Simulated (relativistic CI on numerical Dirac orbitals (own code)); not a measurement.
Forbidden transitions in Ac49+

Method of calculation: Dirac-Coulomb-Breit CI, separate exchange-only KLI orbitals for each configuration, model QED, unscaled Slater integrals (own radial code, finite nucleus).

CI space (outside the closed core [Ar] 3d10): 4s2.4p6.4d4, 4s2.4p6.4d3.4f, 4s2.4p5.4d5, 4s2.4p5.4d4.4f, 4s.4p6.4d5, 4s.4p6.4d4.4f, 4s2.4p6.4d3.5s, 4s2.4p6.4d2.4f.5s, 4s2.4p6.4d3.5p, 4s2.4p6.4d3.5d, 4s2.4p5.4d4.5s, 4p6.4d5.4f, 4s2.4p6.4d3.5f, 4s.4p6.4d3.4f.5s, 4s2.4p6.4d2.5s.5p, 4s2.4p6.4d3.6s, 4s2.4p6.4d3.6p, 4p6.4d5.5p, 4p6.4d6, 4p5.4d7, 4p5.4d6.4f, 4s2.4p6.4d2.5s2, 4s2.4p6.4d.4f.5s2, 4s2.4p5.4d2.4f.5s2, 4s.4p6.4d2.4f.5s2. Double excitations out of closed p, d and f shells are left out; levels of such configurations are missing from the list, as are those of other unlisted configurations, and high levels can miss mixing partners. These lack a partner that the ground configuration has and come out too high: 4s2.4p5.4d4.5s.

```tsv
λ vac (Å)	Lower	Upper	Type	A (s⁻¹)	E lower (eV)	E upper (eV)
181.49	4s2.4p6.4d4 5D_2 [6]	4s2.4p6.4d4 3P_1 [28]	M1	3.57e+05	91.917	160.233
192.83	4s2.4p6.4d4 3H_5 [10]	4s2.4p6.4d4 1G_4 [30]	M1	4.52e+05	96.525	160.820
206.78	4s2.4p6.4d4 3F_3 [13]	4s2.4p6.4d4 1G_4 [30]	M1	3.69e+05	100.861	160.820
211.93	4s2.4p6.4d4 3H_4 [8]	4s2.4p6.4d4 3D_3 [26]	M1	1.65e+05	93.585	152.086
212.01	4s2.4p6.4d4 3F_3 [5]	4s2.4p6.4d4 3F_4 [17]	M1	3.24e+05	53.475	111.954
214.16	4s2.4p6.4d4 5D_2 [4]	4s2.4p6.4d4 3F_2 [16]	M1	3.19e+05	51.944	109.838
218.22	4s2.4p6.4d4 5D_3 [9]	4s2.4p6.4d4 3F_2 [25]	M1	4.83e+05	94.375	151.190
219.97	4s2.4p6.4d4 3F_3 [5]	4s2.4p6.4d4 3F_2 [16]	M1	8.97e+05	53.475	109.838
227.37	4s2.4p6.4d4 5D_4 [20]	4s2.4p6.4d4 3F_4 [32]	M1	1.51e+06	142.289	196.818
229.49	4s2.4p6.4d4 5D_2 [6]	4s2.4p6.4d4 3D_1 [22]	M1	1.20e+06	91.917	145.944
229.74	4s2.4p6.4d4 5D_0 [7]	4s2.4p6.4d4 3D_1 [22]	M1	1.07e+06	91.976	145.944
230.35	4s2.4p6.4d4 3F_3 [21]	4s2.4p6.4d4 3F_4 [32]	M1	9.38e+05	142.993	196.818
234.55	4s2.4p6.4d4 3H_4 [8]	4s2.4p6.4d4 3G_5 [23]	M1	2.03e+05	93.585	146.445
235.03	4s2.4p6.4d4 3F_2 [16]	4s2.4p6.4d4 1D_2 [31]	M1	5.94e+05	109.838	162.590
242.04	4s2.4p6.4d4 3F_3 [13]	4s2.4p6.4d4 3D_3 [26]	M1	5.45e+05	100.861	152.086
242.74	4s2.4p6.4d4 5D_2 [6]	4s2.4p6.4d4 3F_3 [21]	M1	1.37e+06	91.917	142.993
244.44	4s2.4p6.4d4 3F_4 [3]	4s2.4p6.4d4 3F_3 [13]	M1	5.12e+05	50.140	100.861
245.22	4s2.4p6.4d4 5D_2 [4]	4s2.4p6.4d4 3F_2 [15]	M1	2.61e+05	51.944	102.505
245.98	4s2.4p6.4d4 3F_2 [16]	4s2.4p6.4d4 3F_3 [29]	M1	3.65e+05	109.838	160.242
246.35	4s2.4p6.4d4 3F_3 [13]	4s2.4p6.4d4 3F_2 [25]	M1	5.83e+05	100.861	151.190
246.60	4s2.4p6.4d4 3H_5 [10]	4s2.4p6.4d4 3H_6 [24]	M1	5.41e+05	96.525	146.802
248.37	4s2.4p6.4d4 3H_5 [10]	4s2.4p6.4d4 3G_5 [23]	M1	3.25e+05	96.525	146.445
250.06	4s2.4p6.4d4 3F_2 [15]	4s2.4p6.4d4 3D_3 [26]	M1	2.48e+05	102.505	152.086
253.72	4s2.4p6.4d4 3F_4 [17]	4s2.4p6.4d4 1G_4 [30]	M1	3.56e+05	111.954	160.820
254.57	4s2.4p6.4d4 3H_4 [8]	4s2.4p6.4d4 5D_4 [20]	M1	1.51e+06	93.585	142.289
254.67	4s2.4p6.4d4 3F_2 [15]	4s2.4p6.4d4 3F_2 [25]	M1	5.08e+05	102.505	151.190
255.01	4s2.4p6.4d4 5D_3 [9]	4s2.4p6.4d4 3F_3 [21]	M1	8.27e+05	94.375	142.993
255.60	4s2.4p6.4d4 1I_6 [11]	4s2.4p6.4d4 3H_6 [24]	M1	4.62e+05	98.295	146.802
255.65	4s2.4p6.4d4 5D_1 [2]	4s2.4p6.4d4 5D_0 [7]	M1	2.41e+06	43.479	91.976
255.96	4s2.4p6.4d4 5D_1 [2]	4s2.4p6.4d4 5D_2 [6]	M1	1.45e+06	43.479	91.917
256.76	4s2.4p6.4d4 3F_4 [17]	4s2.4p6.4d4 3F_3 [29]	M1	5.72e+05	111.954	160.242
257.50	4s2.4p6.4d4 1I_6 [11]	4s2.4p6.4d4 3G_5 [23]	M1	2.34e+05	98.295	146.445
258.25	4s2.4p6.4d4 3F_3 [5]	4s2.4p6.4d4 3G_4 [14]	M1	2.00e+05	53.475	101.484
258.76	4s2.4p6.4d4 5D_3 [9]	4s2.4p6.4d4 5D_4 [20]	M1	5.05e+05	94.375	142.289
261.00	4s2.4p6.4d4 5D_2 [4]	4s2.4p6.4d4 3D_1 [12]	M1	9.76e+05	51.944	99.447
261.65	4s2.4p6.4d4 3F_3 [5]	4s2.4p6.4d4 3F_3 [13]	M1	1.41e+05	53.475	100.861
266.65	4s2.4p6.4d4 3D_1 [12]	4s2.4p6.4d4 3D_1 [22]	M1	5.80e+05	99.447	145.944
267.29	4s2.4p6.4d4 3F_4 [3]	4s2.4p6.4d4 3H_5 [10]	M1	5.12e+05	50.140	96.525
275.76	4s2.4p6.4d4 3G_4 [14]	4s2.4p6.4d4 3G_5 [23]	M1	4.42e+05	101.484	146.445
285.16	4s2.4p6.4d4 3P_0 [1]	4s2.4p6.4d4 5D_1 [2]	M1	1.03e+06	0.000	43.479
285.38	4s2.4p6.4d4 3F_4 [3]	4s2.4p6.4d4 3H_4 [8]	M1	9.40e+05	50.140	93.585
292.21	4s2.4p6.4d4 5D_2 [4]	4s2.4p6.4d4 5D_3 [9]	M1	4.24e+05	51.944	94.375
303.14	4s2.4p6.4d4 3F_3 [5]	4s2.4p6.4d4 5D_3 [9]	M1	6.07e+05	53.475	94.375
309.11	4s2.4p6.4d4 3F_3 [5]	4s2.4p6.4d4 3H_4 [8]	M1	1.08e+05	53.475	93.585
310.17	4s2.4p6.4d4 5D_2 [4]	4s2.4p6.4d4 5D_2 [6]	M1	2.84e+05	51.944	91.917
```

Terms are leading LS components. Brackets give the number of a level in order of energy, since labels repeat. The list gives strong lines, with weight on those to low levels, among the lowest 400 of 8791 levels, so that lines to higher ones, which can be the strongest, are missing. Levels whose partners in the same complex of configurations lie outside the list can be far off, and so can their lines. Rates are taken at the computed energies, electric ones in the length gauge.

At this charge energies of transitions that change n are usually good to better than 1 %, and those within a shell (Δn = 0) to a few per cent.

Question: From the table, what is the radiative lifetime of 4s2.4p6.4d4 3G_5?

Answer: The listed rates from this level add up to about 1.20e+06 s⁻¹, 100 % of its decay; with all channels τ = 8.29e-07 s.

LS names give the leading component of a level, which can be under half, so a name can repeat, a term be missing and a line seem to break the LS rules.

Time and hardware: the run behind this took 12 s of wall time on one thread of Arm Neoverse V2. The host was shared with other jobs.
